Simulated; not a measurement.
Consider the ligand exchange at a B–C bond: `B/C(N)=[CH]/[SnH3]` + `O[SiH](S)Cl` → `BO[SiH](S)Cl` + `N/C=[CH]/[SnH3]`.

Computed with an electronic-structure code on PBE0-D4/def2-TZVP structures; ΔE is electronic, products minus reactants. CCSD(T)/CBS adds triple-zeta CCSD(T) − MP2 to the extrapolated MP2 energy (def2 sets, frozen cores). Double bonds are as drawn, so ΔE can hold a change between cis and trans. DFT in def2-TZVPP. B3LYP here is the variant with VWN-RPA as its local correlation; programs differ in this. def2 core potentials past Kr. For Sn outer-core shells are correlated without core-valence functions, which leaves a few kJ/mol of doubt a bond. Each species was taken in one conformer, which may not be the lowest.

(1) Is it downhill or uphill in electronic energy at CCSD(T)/CBS, and by how much? (Best estimate.)

(2) What do these levels give: PBE-D4, r2SCAN-D4, B2PLYP, PBE0, B3LYP, MP2/def2-TZVPP, SCS-MP2/def2-TZVPP, CCSD(T)/def2-TZVPP, HF/def2-QZVPP, MP2/def2-QZVPP, SCS-MP2/def2-QZVPP, HF/CBS(def2)? (Estimate.)

Largest T1 diagnostic among the species: 0.014.

## Answers

(1) Computed: Downhill: ΔE = -25.4 kcal/mol.

(2) Computed: PBE-D4 -23.5, r2SCAN-D4 -25.4, B2PLYP -26.9, PBE0 -25.3, B3LYP -27.2, MP2/def2-TZVPP -25.9, SCS-MP2/def2-TZVPP -27.0, CCSD(T)/def2-TZVPP -26.0, HF/def2-QZVPP -31.7, MP2/def2-QZVPP -25.6, SCS-MP2/def2-QZVPP -26.7, HF/CBS(def2) -31.7 kcal/mol.

From PBE to PBE0 (25 % exact exchange), in def2-TZVPP and without D4, ΔE moves by −1.3 kcal/mol. In def2-TZVPP, CCSD(T) changes the Hartree–Fock value by +5.4 kcal/mol (the triples alone add +1.0 kcal/mol) and MP2 changes it by +5.6 kcal/mol.

Wall times of runs on species here (7 to 13 atoms): PBE-D4/def2-TZVPP single point (4 runs), 0.95 to 12 s each on 2 to 4 threads, plus one NVIDIA H100 GPU for one of the runs; PBE0-D4/def2-TZVP vibrational analysis, 1.8 min on 2 threads. They ran on various AMD EPYC and Arm Neoverse processors. The hosts and some GPUs were shared with other jobs. The program was a development build.
